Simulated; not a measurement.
```xyz
24

C     1.741    1.536    1.037
N     0.336    1.245    0.871
C    -0.474    1.887    1.881
N     0.096   -0.134    0.840
Si   -0.326   -0.862   -0.671
C    -1.941   -0.135   -1.269
C     0.979   -0.566   -1.982
C    -0.490   -2.691   -0.315
H     1.902    2.617    1.010
H     2.307    1.077    0.226
H     2.136    1.153    1.996
H    -0.321    2.969    1.843
H    -1.524    1.671    1.689
H    -0.227    1.538    2.900
H     0.457   -0.647    1.639
H    -2.213   -0.520   -2.256
H    -2.755   -0.362   -0.576
H    -1.856    0.952   -1.346
H     1.136    0.506   -2.130
H     1.936   -1.014   -1.702
H     0.677   -0.991   -2.944
H    -0.776   -3.234   -1.220
H    -1.254   -2.881    0.443
H     0.454   -3.116    0.038
```

Charge 0, multiplicity 1.

List the ωB97M-V/def2-TZVPP orbital energies in eV (the Gaussian-basis code of the program). (An estimate is asked.)

The program gave: Occupied: -1806.27, -395.23, -394.24, -281.80, -281.73, -280.55, -280.41, -280.36, -147.29, -101.43, -101.39, -101.38, -29.93, -24.75, -22.52, -22.43, -21.55, -21.41, -19.72, -16.98, -16.32, -15.38, -14.89, -14.01, -13.81, -13.76, -13.60, -13.39, -13.20, -13.13, -12.86, -12.61, -12.07, -10.81, -10.60, -8.95, -8.78. Lowest empty: 2.27, 3.03, 3.32, 3.42, 3.98, 4.04, 4.25, 4.33.

Wall-clock times of runs on this molecule (24 atoms): B97M-V/def2-TZVPP single point, 5.5 s; wB97M-V/def2-TZVPP single point, 8.5 s. They ran on one NVIDIA H100 GPU, with 4 threads of AMD EPYC 7R13. The hosts and some GPUs were shared, so the times are rough. The program was a development build.
